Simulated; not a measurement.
Reactions of `[CH3][In]([F])[SH]`.

Isolated molecules relaxed with PBE0-D4/def2-TZVP; ΔE leaves out vibrations. CCSD(T)/CBS is the MP2 limit (def2-TZVPP, def2-QZVPP) plus CCSD(T) − MP2 in def2-TZVPP, frozen cores. This one scheme is used for every species. def2 core potentials past Kr. For Br, Cd, I, In, Se outer-core shells are correlated without core-valence functions, which leaves a few kJ/mol of doubt a bond. Scalar relativity is left out up to krypton. Each species was taken in one conformer, which may not be the lowest.

```csv
reaction,CCSD/CBS(def2) (kJ/mol)
`[CH3][In]([F])[SH]` + `O[SiH3]` → `[CH3][In]([F])[O][SiH3]` + H₂S,43
`[CH3][In]([F])[SH]` + `[CH3][Cd][F]` → `[F][In]([F])[SH]` + `[CH3][Cd][CH3]`,32
`[CH3][In]([F])[SH]` + `CN(C)[Si](O)(O)O` → `C[N](C)[In]([F])[SH]` + `C[Si](O)(O)O`,47
`[CH3][In]([F])[SH]` + HI → `[CH3][In]([F])[I]` + H₂S,-59
`[CH3][In]([F])[SH]` + H₂O → `[OH][In]([F])[SH]` + CH₄,-31
`[CH3][In]([F])[SH]` + `O[SiH2][SiH2][SeH]` → `[CH3][In]([SH])[SiH2]O` + `F[SiH2][SeH]`,-86
`[CH3][In]([F])[SH]` + H₂S → `[F][In]([SH])[SH]` + CH₄,-96
`[CH3][In]([F])[SH]` + `[F][In]([F])[SH]` → `[CH3][In]([SH])[SH]` + `[F][In]([F])[F]`,34
`[CH3][In]([F])[SH]` + `CCB(S)Br` → `[CH3][In]([SH])[Br]` + `CCB(F)S`,-128
`[CH3][In]([F])[SH]` + `CNC` → `C[N](C)[In]([F])[SH]` + CH₄,-17
```

Problem. Give the CCSD(T)/CBS values in the same order. (An estimate is asked.)

Solution. Computed: 43, 30, 46, -57, -31, -83, -96, 33, -123, -20 kJ/mol.

Largest T1 diagnostic: 0.018, for `[F][In]([F])[F]`.

Wall-clock times of runs on species here (2 to 16 atoms): PBE0-D4/def2-TZVPP single point (25 runs), 0.2 to 9.6 s each on 2 to 4 threads, plus one NVIDIA H100 GPU for 3 of the runs; PBE0-D4/def2-TZVP vibrational analysis (21 runs), 0.8 s to 5 min each on 2 to 4 threads, plus one NVIDIA H100 GPU for 2 of the runs. They ran on various AMD EPYC, Arm Neoverse and Intel Xeon processors (where recorded). Some hosts and some GPUs were shared, so the times are rough. The program was a development build.
